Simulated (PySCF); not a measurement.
Geometry (Å), X unknown:
| atom | x | y | z |
| --- | --- | --- | --- |
| X1 | 0.01 | -0.01 | 0.09 |
| Cl2 | 0.00 | 0.00 | 2.55 |
| C3 | 0.02 | -0.01 | -1.84 |
| O4 | 0.02 | -0.01 | -2.98 |
| C5 | 2.00 | 0.01 | 0.23 |
| O6 | 3.13 | 0.02 | 0.35 |
| C7 | -1.98 | -0.02 | 0.21 |
| O8 | -3.11 | -0.03 | 0.32 |
| C9 | -0.01 | 1.99 | 0.22 |
| O10 | -0.02 | 3.12 | 0.34 |
| C11 | 0.02 | -2.00 | 0.23 |
| O12 | 0.03 | -3.13 | 0.35 |

Total charge 0, multiplicity 1, PBE0-D3(BJ)/def2-SVP geometry.

GIAO shieldings of the other atoms, PBE0, x2c-TZVPall-2c with free s on X and pcSseg-1 elsewhere, two-component X2C with screened spin–orbit coupling, gas phase (PySCF).

```json
{"atoms": "O4", "spin-free (ppm)": "-78.5", "with spin–orbit (ppm)": "-77.7"}
{"atoms": "O6/O8/O10/O12", "spin-free (ppm)": "-90.9", "with spin–orbit (ppm)": "-89.7"}
{"atoms": "C3", "spin-free (ppm)": "-29.8", "with spin–orbit (ppm)": "-20.3"}
{"atoms": "C5/C7/C9/C11", "spin-free (ppm)": "-28.5", "with spin–orbit (ppm)": "-20.5"}
```

The difference holds spin–orbit coupling.

Problem. What is X, and roughly what is its own shielding with spin–orbit coupling?

Solution. X is technetium (Tc); σ = 797 ppm at X1. The compound is TcCl(CO)5 (SMILES [O+]#[C-]->[Tc]([Cl])(<-[C-]#[O+])(<-[C-]#[O+])(<-[C-]#[O+])<-[C-]#[O+]).

Of two timed runs behind this (inputs of 12 atoms), the shorter took 2.4 min of wall time and the longer 7.7 min, on one thread of Intel Xeon Platinum 8488C. The hosts were shared with other jobs.
